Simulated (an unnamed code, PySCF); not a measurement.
Species: sum formula H$_{5}$BSiO$_{3}$, net charge 0, singlet state. SMILES: OB(O)O[SiH3]
Geometry from a B3LYP-D3(BJ)/def2-TZVP (unnamed code) optimisation:
```xyz
10

O     -0.9525     0.5204     1.2832
B     -0.8436    -0.3860     0.2505
O     -1.7688    -1.3534    -0.0438
O      0.2609    -0.3214    -0.5386
Si     1.5870     0.6615    -0.5390
H     -1.7397     0.4585     1.8291
H     -2.5412    -1.3823     0.5251
H      1.1905     2.0735    -0.7389
H      2.4408     0.2216    -1.6614
H      2.3325     0.5333     0.7334
```

PBE beside other levels, property by property. Correlated levels leave the core frozen unless marked. Open shells are spin-unrestricted. No spin-orbit coupling. No relativistic terms. Basis-set limits of correlation are two-point, X^-3; Hartree-Fock from the larger set. [CCSD(T)-MP2]/basis is that difference in the basis named. Rows marked 298 K are enthalpies with B3LYP-D3(BJ) harmonic zero-point and thermal terms. Atomisation energies are electronic, to ground-state atoms; the column to compare with has the core term from cc-pwCVTZ added, other frozen-core levels have none. Frequencies are from the unnamed code or PySCF. The coupled-cluster column (unnamed code) is a level with limits of its own: (a) RI-MP2/CBS(aug-cc-pV(T+d)Z,aug-cc-pV(Q+d)Z)+[CCSD(T)-MP2]/aug-cc-pV(T+d)Z; (b) RI-MP2/CBS(cc-pV(T+d)Z,cc-pV(Q+d)Z)+[CCSD(T)-MP2]/cc-pV(T+d)Z; (c) CCSD(T)/CBS(aug-cc-pV(T+d)Z,aug-cc-pV(Q+d)Z); (d) CCSD(T)/CBS(cc-pV(T+d)Z,cc-pV(Q+d)Z).

```
property                                                                        PBE/def2-TZVPD (unnamed code)  B2PLYP-D3(BJ)/def2-TZVPD (unnamed code + dftd3)  RPA@PBE/cc-pV(Q+d)Z (unnamed code)  RI-MP2/CBS(cc-pV(T+d)Z,cc-pV(Q+d)Z) (unnamed code)  coupled cluster
------------------------------------------------------------------------------  -----------------------  -----------------------------------------  ----------------------------  --------------------------------------------  ---------------
O-Si bond dissociation enthalpy, 298 K, to [O]B(O)O + [SiH3] (SiH3) (kcal/mol)                    117.9                                      123.5                         119.7                                         135.4        127.2 (b)
B-O bond dissociation enthalpy, 298 K, to O[B]O[SiH3] + [OH] (HO) (kcal/mol)                      138.7                                      140.5                         135.3                                         151.4        144.6 (d)
proton affinity at O, enthalpy at 298 K, to OB(O)[OH+][SiH3] (kcal/mol)                           187.7                                      187.7                         192.6                                         187.0        188.4 (d)
H-Si bond dissociation enthalpy, 298 K, to OB(O)O[SiH2] + H atom (kcal/mol)                        82.6                                       87.2                          87.7                                          88.2         90.1 (d)
atomisation energy (kcal/mol)                                                                     963.2                                      950.8                         907.3                                         987.8        965.5 (c)
H-O bond dissociation enthalpy, 298 K, to [O]B(O)O[SiH3] + H atom (kcal/mol)                      109.7                                      111.9                         111.6                                         121.1        116.1 (d)
B-O bond dissociation enthalpy, 298 K, to O[B]O + [O][SiH3] (kcal/mol)                            138.6                                      147.5                         144.7                                         160.5        152.1 (a)
```

As the rows show:
- O-Si bond dissociation enthalpy, 298 K, to [O]B(O)O + [SiH3] (SiH3): PBE lies 9.3 kcal/mol below coupled cluster.
- B-O bond dissociation enthalpy, 298 K, to O[B]O[SiH3] + [OH] (HO): PBE lies 5.9 kcal/mol below coupled cluster.
- proton affinity at O, enthalpy at 298 K, to OB(O)[OH+][SiH3]: PBE lies 0.7 kcal/mol below coupled cluster.
- H-Si bond dissociation enthalpy, 298 K, to OB(O)O[SiH2] + H atom: PBE lies 7.5 kcal/mol below coupled cluster.
- atomisation energy: PBE lies 2.3 kcal/mol below coupled cluster.
- H-O bond dissociation enthalpy, 298 K, to [O]B(O)O[SiH3] + H atom: PBE lies 6.4 kcal/mol below coupled cluster.
- B-O bond dissociation enthalpy, 298 K, to O[B]O + [O][SiH3]: PBE lies 13.5 kcal/mol below coupled cluster.
